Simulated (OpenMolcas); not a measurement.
## d2 ions of charge +4 down a group with 6 cyanide (C-bound) ligands in octahedral coordination

```
Program             : OpenMolcas
Method              : SS-CASPT2, IPEA 0.25 Eh, imaginary shift 0.1 Eh
Spin-orbit coupling : state interaction with AMFI integrals over the reference wave functions
```

The d shell is active; CASPT2 correlates the ligand valence shells and the outer metal core. Anionic complexes are neutralised by point charges behind the ligands. Distances were set from a Shannon-type radius of the metal (high-spin where two are listed, low-spin for CN, NH3 and NCH) plus a fixed donor radius (CN 1.38 Å). Ligand basis ANO-RCC-VDZP, DKH2 Hamiltonian. States (labels of O, the rotations of Oh). Energies in cm-1 above the lowest state or level, χT in cm3 K/mol; under a threefold ground state the first gap can be a small split of the lowest multiplet, not the spin-orbit step. Spin-only χT is S(S+1) / 2 for the spin of the ground state.

```json
{"Ion": "Cr4+", "Shell": "3d2", "R (Å)": "1.93", "Metal basis": "ANO-RCC-VDZP", "Outer charge (e at Å behind ligand)": "0.33 at 2.8", "Ground state": "3T1", "First state of that spin": "3T2 44380", "First gap with spin-orbit (degeneracies)": "2 (2, 3)", "χT at 300 K": "0.804", "First state of another spin": "1T2 7530", "Spin-only χT": "1.000"}
{"Ion": "Mo4+", "Shell": "4d2", "R (Å)": "2.03", "Metal basis": "ANO-RCC-VDZP", "Outer charge (e at Å behind ligand)": "0.33 at 2.8", "Ground state": "3T1", "First state of that spin": "3T2 58650", "First gap with spin-orbit (degeneracies)": "5 (2, 3)", "χT at 300 K": "0.504", "First state of another spin": "1T2 4790", "Spin-only χT": "1.000"}
```

χT departs most from the spin-only value for Mo4+, by -0.496 cm3 K/mol.

Roots that are degenerate in the reference are averaged as groups; the widest CASPT2 spread within a group is 590 cm-1 (the 3-fold group of multiplicity 1 near 50200 cm-1 above the lowest state of its run, Cr4+). Shifts and gaps below about the spread of the groups concerned are not significant. Over all roots computed the reference weight is 0.53 to 0.54 in Cr4+, 0.53 to 0.54 in Mo4+; a low but even weight reflects the number of correlated electrons. An orbital triplet at a regular site is open to Jahn-Teller coupling, which can distort the site and quench the lowest spin-orbit gaps and is left out. Ligand-to-metal charge-transfer states are missing. With cyanide B can be far above the real value. With no ligand orbital active B as a rule stays too high, so bands that hang on it stand too high and its fall with covalency is understated. With one d shell and no ligand orbital active, 10Dq can be off by a tenth or more. No π* orbital is active, which lowers the field, and the bond length is a model value, so 10Dq can be off either way by tens of per cent, and charge-transfer states below the high d-d states are missing. The least metal-like active orbital is 71 % on the metal (Löwdin) and no ligand orbital is active, so the numbers are rough (holds for Cr4+). The least metal-like active orbital is 68 % on the metal (Löwdin) and no ligand orbital is active, so the numbers are rough (holds for Mo4+). No measured value stands beside these numbers; the geometry was imposed, not optimised, and the real ion may take another.

Cost: of two timed runs behind this (inputs of 13 atoms), the shorter took 4.5 min of wall time and the longer 4.8 min, on one thread of Arm Neoverse V1. Launch command: `OMP_NUM_THREADS=1 MOLCAS_MEM=2457 MOLCAS_PROJECT=a pymolcas a.inp > a.log`. The hosts were shared with other jobs, which can slow a run.
